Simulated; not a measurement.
Program: an electronic-structure code.

Input file:

```yaml
crystal:
  periodic: [false, false, false]
  atoms:
    - { symbol: Ta, position_ang: [-0.188875, -0.294501, 0.194277] }
    - { symbol: "N", position_ang: [1.846774, -0.169056, 0.20465] }
    - { symbol: H, position_ang: [2.374917, -0.589308, 0.949271] }
    - { symbol: H, position_ang: [2.373204, -0.195411, -0.651188] }
    - { symbol: O, position_ang: [-0.056154, -0.771882, 2.047247] }
    - { symbol: H, position_ang: [-0.107805, -0.441445, 2.927361] }
    - { symbol: O, position_ang: [-0.123304, 0.294345, -1.60894] }
    - { symbol: H, position_ang: [-0.02746, 0.689592, -2.454666] }
    - { symbol: O, position_ang: [-1.279768, 1.199167, 0.697187] }
    - { symbol: H, position_ang: [-1.46451, 1.983743, 0.205065] }
    - { symbol: O, position_ang: [-1.017406, -1.956452, -0.237251] }
    - { symbol: H, position_ang: [-1.284715, -2.649957, 0.346235] }
    - { symbol: F, position_ang: [2.026301, 2.590907, 0.547327] }
    - { symbol: H, position_ang: [2.076203, 1.676558, 0.486727] }
basis:
  gaussian: { orbitals: def2-SVP }
hamiltonian:
  xc: hf
neb:
  order_check: false
  images: 7
  f_tol: 0.2
  max_iterations: 8
  final_atoms:
    - { symbol: Ta, position_ang: [-0.188875, -0.294501, 0.194277] }
    - { symbol: "N", position_ang: [1.846774, -0.169056, 0.20465] }
    - { symbol: H, position_ang: [2.374917, -0.589308, 0.949271] }
    - { symbol: H, position_ang: [2.373204, -0.195411, -0.651188] }
    - { symbol: O, position_ang: [-0.056154, -0.771882, 2.047247] }
    - { symbol: H, position_ang: [-0.107805, -0.441445, 2.927361] }
    - { symbol: O, position_ang: [-0.123304, 0.294345, -1.60894] }
    - { symbol: H, position_ang: [-0.02746, 0.689592, -2.454666] }
    - { symbol: O, position_ang: [-1.279768, 1.199167, 0.697187] }
    - { symbol: H, position_ang: [-1.46451, 1.983743, 0.205065] }
    - { symbol: O, position_ang: [-1.017406, -1.956452, -0.237251] }
    - { symbol: H, position_ang: [-1.284715, -2.649957, 0.346235] }
    - { symbol: F, position_ang: [2.026301, 2.590907, 0.547327] }
    - { symbol: H, position_ang: [2.076203, 1.676558, 0.486727] }
  initial_path: idpp
```

Command:

```bash
$ dft run input.yaml --threads 4 --pin off --max-ram 5120MiB --backend cpu --events-out ev --progress --plain --runs-dir out
```

Problem. Does this input run?

Solution. The input was rejected before any iteration.

```
Error: invalid value for `neb.final_atoms`: is identical to crystal.atoms — the two endpoints must differ for a path to exist
```

The run behind this (14 atoms in its input) lasted 0.03 s of wall time on 4 threads of Arm Neoverse V1. The host was shared with other jobs. The program was a development build.
